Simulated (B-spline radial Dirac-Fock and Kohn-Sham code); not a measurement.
Elastic scattering of 300 eV electrons by the free lawrencium atom

Model: relativistic (Dirac) partial waves in the static field of the Dirac-Fock atom with Furness-McCarthy exchange, without polarisation or absorption potentials. Program: a B-spline atomic structure program.

The run's input, task.json:

```json
{"items": [{
  "Z": 103,
  "q": 0,
  "cfg": [[1, 0, 2], [2, 0, 2], [2, 1, 6], [3, 0, 2], [3, 1, 6], [3, 2, 10], [4, 0, 2], [4, 1, 6], [4, 2, 10], [4, 3, 14], [5, 0, 2], [5, 1, 6], [5, 2, 10], [5, 3, 14], [6, 0, 2], [6, 1, 6], [7, 0, 2], [7, 1, 1]],
  "A": 266,
  "rrms": 5.9465,
  "do": "elastic",
  "energies": [[300, 0]],
  "theta": [0, 1, 2, 3, 5, 7, 10, 15, 20, 25, 30, 40, 50, 60, 70, 80, 90, 100, 110, 120, 130, 140, 150, 160, 170, 180]
}]}
```

Run with: `python xray2_run.py task.json out`

```
θ (°)  dσ/dΩ (Å²/sr)  Sherman function
    0           76.0             0.000
    1           73.7             0.000
    2           67.4            -0.001
    3           58.2            -0.001
    5           37.7            -0.002
    7           21.1            -0.005
   10           7.49            -0.015
   15           1.27            -0.059
   20          0.790            -0.015
   25          0.981             0.049
   30          0.928             0.092
   40          0.277             0.251
   50         0.0172            -0.649
   60          0.224            -0.283
   70          0.265            -0.197
   80          0.110            -0.086
   90         0.0466             0.454
  100         0.0576             0.382
  110         0.0277             0.107
  120         0.0399            -0.413
  130          0.126            -0.181
  140          0.122            -0.124
  150         0.0169            -0.149
  160         0.0646             0.086
  170          0.337             0.016
  180          0.507             0.000
```

**Question.** What integrated cross sections go with this distribution?

**Answer.** The total elastic cross section is 5.07 Å², the first transport cross section 1.30 Å² and the second, weighted with (3/2) sin²θ, 1.62 Å². The mean deflection is ⟨1 − cos θ⟩ = 0.255, and 8.9 % of the collisions scatter beyond 90°.

On this grid of angles the cross section has minima near 20°, 50°, 90°, 110°, 150°, from interference among the few low partial waves with large phase shifts.

Values without a named source are computed, but for edge energies of neutral atoms, which are taken from tables.
